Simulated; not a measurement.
Values are calculated unless marked as measured or tabulated.
All-electron atom: Po III in [Hg] 6p2 (the NIST ground configuration). Level of theory: scalar-relativistic Kohn-Sham, SCAN, spin-polarised, spherical densities, finite nucleus; open shells are filled with parallel spins first (spin-orbit coupling, left out, can overturn this in heavy ions); meta-GGA in the generalised Kohn-Sham scheme; Fermi nuclear charge, rms radius 5.5628 fm (a radial shooting solver on a logarithmic mesh with Libxc functionals).

Unscreened Slater integrals over Kohn-Sham orbitals (hartree). They are taken over the spin-up orbitals.

| integral | value |
|---|---|
| F0(6p,6p) | 0.36720 |
| F2(6p,6p) | 0.20221 |
| F0(6p,6s) | 0.40034 |
| G1(6p,6s) | 0.25362 |
| F0(6p,5d) | 0.44827 |
| F2(6p,5d) | 0.14520 |
| G1(6p,5d) | 0.053716 |
| G3(6p,5d) | 0.046831 |
| F0(6p,5p) | 0.46046 |
| F2(6p,5p) | 0.11352 |
| G0(6p,5p) | 0.019418 |
| G2(6p,5p) | 0.026405 |
| F0(6s,6s) | 0.44990 |
| F0(6s,5d) | 0.53228 |
| G2(6s,5d) | 0.10543 |
| F0(6s,5p) | 0.55259 |
| G1(6s,5p) | 0.042770 |
| F0(5d,5d) | 0.77023 |
| F2(5d,5d) | 0.40410 |
| F4(5d,5d) | 0.27103 |
| F0(5d,5p) | 0.85352 |
| F2(5d,5p) | 0.43555 |
| G1(5d,5p) | 0.53420 |
| G3(5d,5p) | 0.33363 |
| F0(5p,5p) | 0.97639 |
| F2(5p,5p) | 0.52767 |

Derived for the open shells (J is the average intra-shell exchange parameter used in DFT+U). 6p: J = F2/5 = 0.04044 hartree.

Cost: the run behind this took 0.41 s on one thread (processor not recorded).
